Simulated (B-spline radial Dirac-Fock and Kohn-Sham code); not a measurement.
Energy-loss ionisation edge N2 of W

System: neutral tungsten, configuration [Xe] 4f14 5d4 6s2. Calculated with a radial atomic solver, using the first Born approximation with generalised oscillator strengths from a Dirac-Hartree-Slater potential (longitudinal and transverse terms; continuum final states only, so no white lines or fine structure). The edge is taken at 490.4 eV (tabulated value).

Generalised oscillator strength df/dE of the whole subshell in 10⁻³ per eV, against momentum transfer:

```
q (1/a₀)  40 eV above  65 eV above  80 eV above  200 eV above
  0.0400        0.484        0.479        0.478         0.464
  0.0527        0.484        0.479        0.478         0.464
  0.0695        0.484        0.479        0.478         0.464
  0.0916        0.484        0.479        0.478         0.464
   0.121        0.484        0.479        0.478         0.464
   0.159        0.484        0.479        0.478         0.465
   0.210        0.484        0.479        0.478         0.465
   0.277        0.484        0.479        0.477         0.465
   0.365        0.485        0.478        0.477         0.466
   0.481        0.485        0.478        0.476         0.467
   0.634        0.486        0.477        0.475         0.468
   0.836        0.488        0.477        0.474         0.472
    1.10        0.495        0.479        0.475         0.479
    1.45        0.515        0.489        0.482         0.495
    1.91        0.568        0.524        0.508         0.531
    2.52        0.686        0.613        0.584         0.605
    3.33        0.887        0.789        0.742         0.742
    4.39         1.07        0.986        0.935         0.915
    5.78        0.971        0.958        0.932         0.953
    7.62        0.580        0.606        0.604         0.666
    10.0        0.219        0.237        0.240         0.274
    13.2       0.0456       0.0518       0.0534        0.0639
    17.5      0.00505      0.00612      0.00642       0.00831
    23.0      0.00103      0.00116      0.00120       0.00151
    30.3     0.000291     0.000329     0.000342      0.000428
    40.0     5.10e-05     5.56e-05     5.77e-05      7.22e-05
```

As q goes to zero the values tend to the optical oscillator strength. At 200 eV above the edge the largest value on this grid is at q = 5.78 per a₀; a free electron at rest would take up the loss of 690 eV at q = 7.12 per a₀, where the Bethe ridge forms once the loss is well above the edge energy.
